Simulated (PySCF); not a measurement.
Molecule: SMILES Clc1cn[se]c1, C₃H₂ClNSe.

Structure with atom numbers: `[Cl:1][c:2]1[cH:3][n:4][se:5][cH:6]1`. Each H is labelled by its parent atom.

Geometry PBE0-D3(BJ)/def2-SVP throughout; GIAO in PySCF 2.14, gas phase, one conformer, non-relativistic; equivalent atoms averaged; basis pcSseg-2.

**Question.** How do the absolute shieldings σ depend on the functional? (ppm; last column core-seconds on shared hosts with different chips, so compare them loosely; the GGAs took longer than the global hybrids here, which isn't the general rule, and the cause wasn't traced)

**Answer.** 
| functional | kind | Cl1 | C3 | C6 | C2 | N4 | Se5 | H(C6) | H(C3) | core-s |
| --- | --- | --- | --- | --- | --- | --- | --- | --- | --- | --- |
| HF | Hartree–Fock | 827.5 | 16.9 | 19.3 | 60.8 | -140.2 | 890.2 | 22.59 | 22.98 | 39 |
| LDA | LDA | 715.1 | 8.5 | 18.7 | 40.5 | -123.6 | 569.1 | 22.31 | 22.24 | 48 |
| PBE | GGA | 726.0 | 13.1 | 23.7 | 44.8 | -113.2 | 664.6 | 22.79 | 22.66 | 54 |
| BLYP | GGA | 714.0 | 8.2 | 17.4 | 39.2 | -123.5 | 600.8 | 23.02 | 22.90 | 52 |
| BP86 | GGA | 724.5 | 13.2 | 23.2 | 44.6 | -113.5 | 646.1 | 22.86 | 22.72 | 51 |
| OPBE | GGA | 744.7 | 23.7 | 35.2 | 55.5 | -91.2 | 758.4 | 22.80 | 22.62 | 56 |
| KT2 | GGA | 750.5 | 24.8 | 36.2 | 56.2 | -89.5 | 775.8 | 22.87 | 22.73 | 49 |
| KT3 | GGA | 749.1 | 25.2 | 36.2 | 56.5 | -87.7 | 781.0 | 23.05 | 22.89 | 49 |
| B97-D | GGA | 731.1 | 17.0 | 26.3 | 47.8 | -106.7 | 638.1 | 23.04 | 22.91 | 49 |
| B3LYP | global hybrid | 739.2 | 9.1 | 15.8 | 42.7 | -132.4 | 635.6 | 22.83 | 22.84 | 36 |
| PBE0 | global hybrid | 756.6 | 14.1 | 21.9 | 48.9 | -123.7 | 711.6 | 22.61 | 22.64 | 34 |
| mPW1PW91 | global hybrid | 754.0 | 13.3 | 20.5 | 47.9 | -126.0 | 697.0 | 22.67 | 22.70 | 36 |
| WP04 | global hybrid | 712.0 | 2.0 | 5.3 | 34.5 | -139.9 | 552.2 | 23.21 | 23.24 | 34 |
| B97-2 | global hybrid | 756.5 | 16.8 | 24.5 | 50.7 | -116.4 | 701.0 | 22.79 | 22.79 | 28 |
| BHandHLYP | global hybrid | 773.7 | 11.0 | 15.0 | 48.5 | -141.4 | 707.7 | 22.63 | 22.83 | 34 |
| CAM-B3LYP | range-separated hybrid | 755.1 | 8.3 | 13.3 | 44.4 | -137.7 | 618.8 | 22.60 | 22.79 | 49 |
| wB97X-D | range-separated hybrid | 760.3 | 12.1 | 18.0 | 47.5 | -129.2 | 666.4 | 22.63 | 22.79 | 47 |
| LC-wPBE | range-separated hybrid | 774.1 | 10.5 | 15.2 | 49.4 | -130.5 | 656.8 | 22.47 | 22.78 | 56 |

**Question.** Which nucleus moves most, in ppm?

**Answer.** Se5 (selenium bonded to C, N, in a 5-membered ring): from 552.2 ppm with WP04 to 890.2 ppm with HF. The smallest spread is 0.90 ppm, at H(C6). Proton shifts span only some 12 ppm, so a few tenths of a ppm matter as much there as several ppm in carbon.

Relativistic effects, spin–orbit coupling among them, are left out; they matter for Se and for the light atoms bonded to it.
